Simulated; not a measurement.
Cf LV, configuration [Kr] 4d8. Calculated with a radial shooting solver on a logarithmic mesh with Libxc functionals: Dirac Kohn-Sham, exchange-only PBE, spin-unpolarised, spherical densities, finite nucleus; open shells fill j = l - 1/2 first; Fermi nuclear charge, rms radius 5.84 fm (estimated from 0.836 A^(1/3) + 0.57 fm).

Unscreened Slater integrals over Kohn-Sham orbitals (cm^-1). Large and small components are both included.

\begin{tabular}{lr}
integral & value \\ \hline
F0(4d5/2,4d5/2) & 678180 \\
F2(4d5/2,4d5/2) & 343550 \\
F4(4d5/2,4d5/2) & 234080 \\
F0(4d5/2,4d3/2) & 687380 \\
F2(4d5/2,4d3/2) & 346960 \\
G2(4d5/2,4d3/2) & 343300 \\
G4(4d5/2,4d3/2) & 234070 \\
F0(4d5/2,4p3/2) & 671170 \\
F2(4d5/2,4p3/2) & 340370 \\
G1(4d5/2,4p3/2) & 416790 \\
G3(4d5/2,4p3/2) & 268570 \\
F0(4d5/2,4p1/2) & 705890 \\
G3(4d5/2,4p1/2) & 281290 \\
F0(4d3/2,4d3/2) & 697160 \\
F2(4d3/2,4d3/2) & 351410 \\
F0(4d3/2,4p3/2) & 679910 \\
F2(4d3/2,4p3/2) & 342610 \\
G1(4d3/2,4p3/2) & 410820 \\
G3(4d3/2,4p3/2) & 265970 \\
F0(4d3/2,4p1/2) & 716720 \\
G1(4d3/2,4p1/2) & 457240 \\
F0(4p3/2,4p3/2) & 666710 \\
F2(4p3/2,4p3/2) & 343600 \\
F0(4p3/2,4p1/2) & 699520 \\
G2(4p3/2,4p1/2) & 333520 \\
F0(4p1/2,4p1/2) & 740960 \\
\end{tabular}

The run behind this took 0.1 s of wall time on one thread (processor not recorded).
